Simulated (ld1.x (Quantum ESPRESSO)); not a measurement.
## Sm TM: all-electron and pseudo phase curves

* Element: samarium (Sm)
* Generator: ld1.x (Quantum ESPRESSO) 7.5
* Type: norm-conserving Troullier–Martins (Kleinman–Bylander form)
* Functional: BP86
* Relativity: fully relativistic
* Frozen core: [Kr]
* Valence charge: 26
* Reference configuration: 4d10 4f6 5s2 5p6 5d0 6s0 6p0 (charge +2)
* Partial waves: 5s (bound): rc 1.50 bohr; 5p (bound): rc 2.60 bohr; 4f (bound): rc 0.85 bohr; 4d (bound): rc 0.60 bohr
* Local potential: the d channel
* Core correction: a·sin(br)/r model core inside 0.45 bohr

Open shells are filled in proportion to 2j + 1 (rel_dist='average').

The phase is arctan(r·u′/u) with u = r·R(r), unwrapped; energies in Ry, scanned from -12 to 5 Ry. A pole is an energy at which the radial function vanishes at the test radius. The pseudo phase is shifted by a multiple of π to meet the all-electron one at the reference energy, and phase errors are pseudo minus all-electron; the curves can meet again beyond the range given. Levels narrower than the energy grid can be missing from the lists of poles.

```
channel  radius (bohr)  reference energy (Ry)  poles, all-electron      poles, pseudo  unbroken range about the reference energy with phases within 0.05 rad  phase error 1 Ry above the reference energy (rad)
      s           2.83                  -4.17          -4.07, 2.26  -4.07, 1.16, 4.05                                                             below -1.3                                             -0.001
   p1/2           2.83                  -2.87          -2.67, 3.39        -2.67, 2.77                                                             below -0.4                                             -0.003
   p3/2           2.83                  -2.61          -2.34, 3.79        -2.35, 2.97                                                             below -0.3                                             -0.003
   d3/2           2.83                 -10.64                -0.13              -0.10                                                             below -1.2                                             +0.000
   d5/2           2.83                 -10.29                -0.07              -0.10                                                             below -1.3                                             -0.000
   f5/2           2.83                  -1.18          -1.13, 2.81        -1.13, 2.82                                                        the whole range                                             +0.001
   f7/2           2.83                  -1.14          -1.08, 2.83        -1.08, 2.84                                                        the whole range                                             +0.000
```

A Bessel basis up to 400 Ry misses an occupied level by 2.04 Ry, so cutoffs and ghosts were not judged. The potential misses its own reference levels by up to 2.9 eV, so it is not fit for use.

Phases in the f5/2 channel:

```json
{"E (Ry)": "-12.00", "all-electron": "1.468", "pseudo": "1.468"}
{"E (Ry)": "-11.52", "all-electron": "1.465", "pseudo": "1.466"}
{"E (Ry)": "-11.04", "all-electron": "1.463", "pseudo": "1.463"}
{"E (Ry)": "-10.56", "all-electron": "1.461", "pseudo": "1.461"}
{"E (Ry)": "-10.08", "all-electron": "1.458", "pseudo": "1.458"}
{"E (Ry)": "-9.60", "all-electron": "1.455", "pseudo": "1.455"}
{"E (Ry)": "-9.12", "all-electron": "1.452", "pseudo": "1.452"}
{"E (Ry)": "-8.64", "all-electron": "1.449", "pseudo": "1.449"}
{"E (Ry)": "-8.16", "all-electron": "1.445", "pseudo": "1.445"}
{"E (Ry)": "-7.68", "all-electron": "1.441", "pseudo": "1.441"}
{"E (Ry)": "-7.20", "all-electron": "1.437", "pseudo": "1.437"}
{"E (Ry)": "-6.72", "all-electron": "1.432", "pseudo": "1.432"}
{"E (Ry)": "-6.24", "all-electron": "1.426", "pseudo": "1.426"}
{"E (Ry)": "-5.76", "all-electron": "1.420", "pseudo": "1.420"}
{"E (Ry)": "-5.28", "all-electron": "1.413", "pseudo": "1.413"}
{"E (Ry)": "-4.80", "all-electron": "1.405", "pseudo": "1.405"}
{"E (Ry)": "-4.32", "all-electron": "1.395", "pseudo": "1.395"}
{"E (Ry)": "-3.84", "all-electron": "1.383", "pseudo": "1.383"}
{"E (Ry)": "-3.36", "all-electron": "1.369", "pseudo": "1.369"}
{"E (Ry)": "-2.88", "all-electron": "1.351", "pseudo": "1.351"}
{"E (Ry)": "-2.40", "all-electron": "1.326", "pseudo": "1.326"}
{"E (Ry)": "-1.92", "all-electron": "1.286", "pseudo": "1.286"}
{"E (Ry)": "-1.44", "all-electron": "1.170", "pseudo": "1.171"}
{"E (Ry)": "-0.96", "all-electron": "-1.798", "pseudo": "-1.797"}
{"E (Ry)": "-0.48", "all-electron": "-1.953", "pseudo": "-1.953"}
{"E (Ry)": "0.00", "all-electron": "-2.147", "pseudo": "-2.146"}
{"E (Ry)": "0.48", "all-electron": "-2.672", "pseudo": "-2.669"}
{"E (Ry)": "0.96", "all-electron": "-3.827", "pseudo": "-3.822"}
{"E (Ry)": "1.44", "all-electron": "-4.367", "pseudo": "-4.365"}
{"E (Ry)": "1.92", "all-electron": "-4.557", "pseudo": "-4.556"}
{"E (Ry)": "2.40", "all-electron": "-4.655", "pseudo": "-4.654"}
{"E (Ry)": "2.88", "all-electron": "-4.721", "pseudo": "-4.719"}
{"E (Ry)": "3.36", "all-electron": "-4.775", "pseudo": "-4.774"}
{"E (Ry)": "3.84", "all-electron": "-4.832", "pseudo": "-4.829"}
{"E (Ry)": "4.32", "all-electron": "-4.905", "pseudo": "-4.901"}
{"E (Ry)": "4.80", "all-electron": "-5.029", "pseudo": "-5.020"}
```

Time and hardware: the run behind this took 7 s (wall time) on one thread (processor not recorded).
